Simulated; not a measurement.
The numbers below are computed, except where a source is named.
Question: Sg0.5+, configuration [Rn] 5f14 7s2 6d(up 1.75, down 1.75) (fractional occupations, a model configuration). Code: a radial shooting solver on a logarithmic mesh with Libxc functionals. Model: scalar-relativistic Kohn-Sham, PBEsol, spin-polarised, spherical densities, finite nucleus; Fermi nuclear charge, rms radius 5.97 fm (estimated from 0.836 A^(1/3) + 0.57 fm). Some entries of the table are withheld. Estimate them.

| orbital | occ. | eigenvalue (hartree) | <r^2> (bohr^2) |
|---|---|---|---|
| 1s | 2 | -6087.662 | 0.0001703 |
| 2s | 2 | -1206.815 | 0.002494 |
| 2p | 6 | -940.9115 | 0.002455 |
| 3s | 2 | -318.2421 | 0.01610 |
| 3p | 6 | -246.6409 | 0.01854 |
| 3d | 10 | -197.8552 | 0.01569 |
| 4s | 2 | -87.88529 | 0.07231 |
| 4p | 6 | -64.65082 | 0.08877 |
| 4d | 10 | -46.06406 | 0.09573 |
| 4f | 14 | -28.01198 | 0.08821 |
| 5s | 2 | -21.42944 | 0.2860 |
| 5p | 6 | (1) | 0.3767 |
| 5d | 10 | -7.25855 | (2) |
| 6s | 2 | -3.49084 | 1.302 |
| 6p | 6 | -1.64237 | 2.106 |
| 5f | 14 | (3) | 0.8828 |
| 7s | 2 | -0.38250 | 9.339 |
| 6d | 3.5 | -0.27960 | 5.950 |

Answer: 
(1) 5p eigenvalue (hartree): -13.82646
(2) 5d <r^2> (bohr^2): 0.4965
(3) 5f eigenvalue (hartree): -1.25180

The run behind this took 0.51 s on one thread (processor not recorded).
